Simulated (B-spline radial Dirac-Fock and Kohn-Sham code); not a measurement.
**Binding energies of Lr⁷⁰⁺**

System: lawrencium as Lr⁷⁰⁺, configuration 1s2 2s2 2p6 3s2 3p6 3d10 4s2 4p3; nuclear rms radius 5.9465 fm (A = 266).

Method: Dirac-Fock energy differences between relaxed states, corrected for Breit and QED terms. Computed with an atomic code on a B-spline grid. Electron correlation is not included. Energies are counted from the vacuum level. Subshells whose hole state is unreliable or did not converge are left out.

All terms are in eV, carry their sign (relaxation lowers the binding energy) and add up to the binding energy; ⟨r⟩ is the mean radius of the orbital in the initial state.

| subshell | −ε (Koopmans) | relaxation | Breit | QED | binding energy | ⟨r⟩ (bohr) |
| --- | --- | --- | --- | --- | --- | --- |
| K | 158896.9 | -69.11 | -719.42 | -386.04 | 157722.3 | 0.011 |
| L1 | 34975.3 | -25.31 | -97.02 | -69.42 | 34783.5 | 0.047 |
| L3 | 27151.4 | -23.64 | -76.96 | -10.14 | 27040.7 | 0.049 |
| M1 | 12432.0 | -5.12 | -22.49 | -16.78 | 12387.6 | 0.121 |
| M3 | 10296.0 | -4.39 | -17.06 | -3.12 | 10271.4 | 0.133 |
| M4 | 9664.9 | -6.21 | -15.91 | 0.89 | 9643.6 | 0.113 |
| M5 | 9342.4 | -5.46 | -10.97 | 0.15 | 9326.1 | 0.119 |
| N1 | 6040.4 | -0.60 | -7.81 | -5.73 | 6026.2 | 0.242 |
| N2,3 | 5457.7 | -0.57 | -7.83 | -1.08 | 5448.3 | 0.264 |

For the deepest level, K (1s), the Breit terms make up -0.456 % of the binding energy, QED -0.245 % and orbital relaxation -0.044 %.

Spin-orbit splittings: 3d 317.5 eV.

Going to the tabulated ground configuration of the next ion removes an electron from N2,3 (4p), computed at 5448.3 eV. NIST lists 5250 ± 60 eV as the ionisation energy of this species (theoretical), -198.26 eV from the computed value. Where a p, d or f shell is open in either ion the computed value averages over both j values and all terms, while the table refers to the lowest levels; that difference holds spin-orbit splitting (largest in heavy or highly charged ions), term energies where several electrons share open shells, and correlation, and it can reach 10 % or more.
